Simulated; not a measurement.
Job for In(H)2(OH)(MeCN) (C2H6InNO), SMILES C(C)#N.[OH][InH2] (of its parts, which are bonded in the computed structure), neutral, multiplicity 1, PBE-D3(BJ)/def2-SVP.

Input:
```yaml
crystal:
  periodic: [false, false, false]
  atoms:
    - {symbol: In, position_ang: [-0.95210471, 0.18771113, 0.04290137]}
    - {symbol: H, position_ang: [-1.49140262, -0.84144396, 1.31226323]}
    - {symbol: H, position_ang: [-1.63298957, 0.75036441, -1.44274684]}
    - {symbol: O, position_ang: [0.62609618, 1.34336538, 0.70412456]}
    - {symbol: H, position_ang: [0.74252816, 2.12517640, 0.14706954]}
    - {symbol: C, position_ang: [2.99723290, -0.57406143, 0.10764748]}
    - {symbol: C, position_ang: [1.80237812, -1.14386345, -0.48426673]}
    - {symbol: N, position_ang: [0.77438156, -1.48988914, -0.89675692]}
    - {symbol: H, position_ang: [2.63061562, 0.35147848, 0.59394466]}
    - {symbol: H, position_ang: [3.74607699, -0.33797568, -0.66206736]}
    - {symbol: H, position_ang: [3.43119594, -1.25559517, 0.85338678]}
basis:
  gaussian:
    orbitals: def2-SVP
hamiltonian:
  xc: pbe
  dispersion: d3bj
relax: {f_tol: 0.002, max_steps: 200}
```

Program output:

```
WARN dft: RAYON_NUM_THREADS=1 ignored (pool sized by the plan → 1); use --threads N
Functional definition: PBE
integrals: 0.06 GiB planned
1295 factors; their error is unknown
mean field: 0.32 GiB planned
mean field evaluation 1: about -10858.1741 eV, gradient 7.8e1 eV
mean field evaluation 2: about -10754.1169 eV, gradient 1.9e2 eV
mean field evaluation 4: about -10870.0845 eV, gradient 1.9e1 eV
mean field evaluation 8: about -10870.8949 eV, gradient 2.4e-1 eV
mean field evaluation 16: about -10870.8545 eV, gradient 3.2e-4 eV
mean field -10870.85453319 eV, -399.4965355648 hartree, gradient 2.2e-5 eV, S^2 0.000000; 0 other end points of the search recorded, 0 dependent functions left out
the calculation of the forces begins
reference -10870.85458600 eV, -399.4965375058 hartree; 27, 27 occupied and 85, 85 virtual orbitals, 1295 factors
relax step   1: F+E_penalty+E_count = -10871.07136596 eV  Δ(F+E_penalty+E_count) = +0.000e0 eV  max|allowed force component| = 1.370e0 eV/Å  Δτ_max = 0.0000 Å  (28 SCF iters, accepted)
these checks for a lower state are left out or cut short: starts, cluster_reference, orbital_swaps, neighbouring_geometries, increment
integrals: 0.06 GiB planned
1295 factors; their error is unknown
mean field: 0.32 GiB planned
mean field -10870.87288392 eV, -399.4972099417 hartree, gradient 1.1e-5 eV, S^2 0.000000; 0 other end points of the search recorded, 0 dependent functions left out
the calculation of the forces begins
reference -10870.87293660 eV, -399.4972118776 hartree; 27, 27 occupied and 85, 85 virtual orbitals, 1295 factors
relax step   2: F+E_penalty+E_count = -10871.09025551 eV  Δ(F+E_penalty+E_count) = -1.889e-2 eV  max|allowed force component| = 1.089e-1 eV/Å  Δτ_max = 0.0509 Å  (30 SCF iters, accepted)
these checks for a lower state are left out or cut short: starts, cluster_reference, orbital_swaps, neighbouring_geometries, increment
integrals: 0.06 GiB planned
1295 factors; their error is unknown
mean field: 0.32 GiB planned
mean field evaluation 32: about -10870.8728 eV, gradient 1.6e-5 eV
mean field -10870.87282585 eV, -399.4972078076 hartree, gradient 1.6e-5 eV, S^2 0.000000; 0 other end points of the search recorded, 0 dependent functions left out
the calculation of the forces begins
reference -10870.87287865 eV, -399.4972097482 hartree; 27, 27 occupied and 85, 85 virtual orbitals, 1295 factors
relax step   3: F+E_penalty+E_count = -10871.09018827 eV  Δ(F+E_penalty+E_count) = +6.724e-5 eV  max|allowed force component| = 2.892e-1 eV/Å  Δτ_max = 0.0885 Å  (29 SCF iters, rejected (line search))
these checks for a lower state are left out or cut short: starts, cluster_reference, orbital_swaps, neighbouring_geometries, increment
integrals: 0.06 GiB planned
1295 factors; their error is unknown
mean field: 0.32 GiB planned
mean field -10870.87476865 eV, -399.4972792044 hartree, gradient 1.1e-5 eV, S^2 0.000000; 0 other end points of the search recorded, 0 dependent functions left out
the calculation of the forces begins
reference -10870.87482140 eV, -399.4972811428 hartree; 27, 27 occupied and 85, 85 virtual orbitals, 1295 factors
relax step   4: F+E_penalty+E_count = -10871.09261030 eV  Δ(F+E_penalty+E_count) = -2.355e-3 eV  max|allowed force component| = 1.646e-1 eV/Å  Δτ_max = 0.0421 Å  (30 SCF iters, accepted)
these checks for a lower state are left out or cut short: starts, cluster_reference, orbital_swaps, neighbouring_geometries, increment
integrals: 0.06 GiB planned
1295 factors; their error is unknown
mean field: 0.32 GiB planned
mean field -10870.87377824 eV, -399.4972428074 hartree, gradient 9.8e-6 eV, S^2 0.000000; 0 other end points of the search recorded, 0 dependent functions left out
the calculation of the forces begins
reference -10870.87383093 eV, -399.4972447439 hartree; 27, 27 occupied and 85, 85 virtual orbitals, 1295 factors
relax step   5: F+E_penalty+E_count = -10871.09189740 eV  Δ(F+E_penalty+E_count) = +7.129e-4 eV  max|allowed force component| = 1.244e-1 eV/Å  Δτ_max = 0.0351 Å  (30 SCF iters, rejected (line search))
these checks for a lower state are left out or cut short: starts, cluster_reference, orbital_swaps, neighbouring_geometries, increment
integrals: 0.06 GiB planned
1295 factors; their error is unknown
mean field: 0.32 GiB planned
mean field -10870.87557879 eV, -399.4973089765 hartree, gradient 9.5e-6 eV, S^2 0.000000; 0 other end points of the search recorded, 0 dependent functions left out
the calculation of the forces begins
reference -10870.87563149 eV, -399.4973109131 hartree; 27, 27 occupied and 85, 85 virtual orbitals, 1295 factors
relax step   6: F+E_penalty+E_count = -10871.09374598 eV  Δ(F+E_penalty+E_count) = -1.136e-3 eV  max|allowed force component| = 5.423e-2 eV/Å  Δτ_max = 0.0168 Å  (31 SCF iters, accepted)
these checks for a lower state are left out or cut short: starts, cluster_reference, orbital_swaps, neighbouring_geometries, increment
integrals: 0.06 GiB planned
1295 factors; their error is unknown
mean field: 0.32 GiB planned
mean field -10870.87543930 eV, -399.4973038503 hartree, gradient 9.7e-6 eV, S^2 0.000000; 0 other end points of the search recorded, 0 dependent functions left out
the calculation of the forces begins
reference -10870.87549195 eV, -399.4973057849 hartree; 27, 27 occupied and 85, 85 virtual orbitals, 1295 factors
relax step   7: F+E_penalty+E_count = -10871.09432186 eV  Δ(F+E_penalty+E_count) = -5.759e-4 eV  max|allowed force component| = 1.196e-2 eV/Å  Δτ_max = 0.0301 Å  (32 SCF iters, accepted)
these checks for a lower state are left out or cut short: starts, cluster_reference, orbital_swaps, neighbouring_geometries, increment
integrals: 0.06 GiB planned
1295 factors; their error is unknown
mean field: 0.32 GiB planned
mean field evaluation 64: about -10870.8753 eV, gradient 1.5e-1 eV
mean field -10870.87530982 eV, -399.4972990920 hartree, gradient 9.8e-6 eV, S^2 0.000000; 0 other end points of the search recorded, 0 dependent functions left out
the calculation of the forces begins
reference -10870.87536245 eV, -399.4973010262 hartree; 27, 27 occupied and 85, 85 virtual orbitals, 1295 factors
relax step   8: F+E_penalty+E_count = -10871.09442856 eV  Δ(F+E_penalty+E_count) = -1.067e-4 eV  max|allowed force component| = 1.093e-2 eV/Å  Δτ_max = 0.0117 Å  (32 SCF iters, accepted)
these checks for a lower state are left out or cut short: starts, cluster_reference, orbital_swaps, neighbouring_geometries, increment
integrals: 0.06 GiB planned
1295 factors; their error is unknown
mean field: 0.32 GiB planned
mean field -10870.87520502 eV, -399.4972952406 hartree, gradient 2.1e-5 eV, S^2 0.000000; 0 other end points of the search recorded, 0 dependent functions left out
the calculation of the forces begins
reference -10870.87525765 eV, -399.4972971748 hartree; 27, 27 occupied and 85, 85 virtual orbitals, 1295 factors
relax step   9: F+E_penalty+E_count = -10871.09444099 eV  Δ(F+E_penalty+E_count) = -1.244e-5 eV  max|allowed force component| = 5.098e-3 eV/Å  Δτ_max = 0.0050 Å  (24 SCF iters, accepted)
these checks for a lower state are left out or cut short: starts, cluster_reference, orbital_swaps, neighbouring_geometries, increment
integrals: 0.06 GiB planned
1295 factors; their error is unknown
mean field: 0.32 GiB planned
mean field -10870.87528064 eV, -399.4972980198 hartree, gradient 2.5e-5 eV, S^2 0.000000; 0 other end points of the search recorded, 0 dependent functions left out
the calculation of the forces begins
reference -10870.87533328 eV, -399.4972999539 hartree; 27, 27 occupied and 85, 85 virtual orbitals, 1295 factors
relax step  10: F+E_penalty+E_count = -10871.09445477 eV  Δ(F+E_penalty+E_count) = -1.378e-5 eV  max|allowed force component| = 2.196e-3 eV/Å  Δτ_max = 0.0043 Å  (24 SCF iters, accepted)
these checks for a lower state are left out or cut short: starts, cluster_reference, orbital_swaps, neighbouring_geometries, increment
integrals: 0.06 GiB planned
1295 factors; their error is unknown
mean field: 0.32 GiB planned
mean field -10870.87530066 eV, -399.4972987553 hartree, gradient 2.5e-5 eV, S^2 0.000000; 0 other end points of the search recorded, 0 dependent functions left out
the calculation of the forces begins
reference -10870.87535329 eV, -399.4973006895 hartree; 27, 27 occupied and 85, 85 virtual orbitals, 1295 factors
relax step  11: F+E_penalty+E_count = -10871.09445719 eV  Δ(F+E_penalty+E_count) = -2.412e-6 eV  max|allowed force component| = 8.395e-4 eV/Å  Δτ_max = 0.0020 Å  (21 SCF iters, accepted)
these checks for a lower state are left out or cut short: starts, cluster_reference, orbital_swaps, neighbouring_geometries, increment
integrals: 0.06 GiB planned
1295 factors; their error is unknown
mean field: 0.32 GiB planned
mean field -10870.87530816 eV, -399.4972990311 hartree, gradient 2.6e-5 eV, S^2 0.000000; 0 other end points of the search recorded, 0 dependent functions left out
the calculation of the forces begins
reference -10870.87536079 eV, -399.4973009652 hartree; 27, 27 occupied and 85, 85 virtual orbitals, 1295 factors
relax step  12: F+E_penalty+E_count = -10871.09445823 eV  Δ(F+E_penalty+E_count) = -1.043e-6 eV  max|allowed force component| = 6.191e-4 eV/Å  Δτ_max = 0.0028 Å  (22 SCF iters, accepted)
integrals: 0.06 GiB planned
1295 factors; their error is unknown
mean field: 0.32 GiB planned
mean field evaluation 96: about -10754.8503 eV, gradient 1.9e2 eV
mean field -10870.87530816 eV, -399.4972990311 hartree, gradient 2.6e-5 eV, S^2 0.000000; 1 other end points of the search recorded, 0 dependent functions left out
the calculation of the forces begins
reference -10870.87536079 eV, -399.4973009652 hartree; 27, 27 occupied and 85, 85 virtual orbitals, 1295 factors
Total energy: -10871.09451086 eV, -399.5053545815 hartree
Atom 0 at    -0.909855     0.178086     0.047058 Å, force    -0.000290     0.000332    -0.000147 eV/Å
Atom 1 at    -1.443383    -0.849104     1.327854 Å, force     0.000359    -0.000077    -0.000139 eV/Å
Atom 2 at    -1.563913     0.766136    -1.447704 Å, force    -0.000048    -0.000122    -0.000185 eV/Å
Atom 3 at     0.671514     1.345309     0.741530 Å, force     0.000179    -0.000266     0.000592 eV/Å
Atom 4 at     0.781729     2.110511     0.145324 Å, force    -0.000072    -0.000009    -0.000283 eV/Å
Atom 5 at     2.954341    -0.563342     0.100112 Å, force    -0.000209    -0.000396     0.000619 eV/Å
Atom 6 at     1.793554    -1.179735    -0.502145 Å, force     0.000412     0.000300    -0.000400 eV/Å
Atom 7 at     0.756617    -1.541367    -0.918074 Å, force    -0.000357     0.000022     0.000273 eV/Å
Atom 8 at     2.514386     0.361311     0.564835 Å, force    -0.000006     0.000262    -0.000126 eV/Å
Atom 9 at     3.715725    -0.298924    -0.658694 Å, force    -0.000159    -0.000011    -0.000273 eV/Å
Atom 10 at     3.403293    -1.213614     0.875403 Å, force     0.000191    -0.000036     0.000069 eV/Å
Dipole moment:     0.608347     0.079733    -0.104391 e Å
```

The calculation finished and met its thresholds.
